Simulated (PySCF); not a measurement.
# Excitation energy of Bk⁺ by level of theory

Bk⁺ [Rn] 5f9 7s1 (high-spin determinant) → Bk⁺ [Rn] 5f8 7s1 7p1 (high-spin determinant), as a difference of total energies. Computed with PySCF 2.14 in cc-pVDZ-X2C (9s8p6d4f1g, 100 functions), with the spin-free X2C one-electron Hamiltonian (Gaussian nucleus). Correlated levels: valence: [Xe] 4f14 5d10 frozen. The calculations carry no spin-orbit coupling.

| method | excitation energy (eV) |
| --- | --- |
| UHF | 1.430 |
| MP2 (valence) | 4.161 |
| SCS-MP2 (valence) | 4.123 |
| CCSD (valence) | 3.494 |
| CCSD(T) (valence) | 3.661 |

Q: How much does correlation contribute at CCSD(T) (valence)?

A: 3.661 − (1.430) = 2.231 eV, measured against UHF.

A first-order spin-orbit estimate (lowest level to lowest level, LS coupling) adds 0.740 eV.

The basis was made for the ground configuration and has no added diffuse functions, so the excitation energy can come out too high.

One determinant can mix LS terms or lose the atom's symmetry, so its energy needn't be that of a pure term.
